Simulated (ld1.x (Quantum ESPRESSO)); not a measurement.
Ho: RRKJ pseudisation with PBE, scalar-relativistic reference atom.

ld1.x (Quantum ESPRESSO) 7.5 input, shortened:

```
&input
   title='Ho', zed=67., rel=1, dft='PBE', iswitch=3,
   config='[Xe] 4f10 5d1 6s2 6p0'
 /
 &inputp
   pseudotype=2, tm=.false., lloc=1,
   nlcc=.true.
 /
3
6S  1  0   2.00   0.00  2.70  2.70  0.0
5D  3  2   1.00   0.00  2.70  2.70  0.0
6P  2  1   0.00   0.00  3.75  3.75  0.0
 &test
   configts(1)='5d1 6s2 6p0'
 /
```

(1) Does the generator finish with these settings?

## Answers

(1) No. ld1.x (Quantum ESPRESSO) 7.5 stopped with "compute_chi: n is too large": the Bessel-function wave could not be built (negative determinant in compute_phi), and the routine for χ then failed on it.

Run time: the calculation behind this lasted 0.14 s of wall time on one thread (processor not recorded).
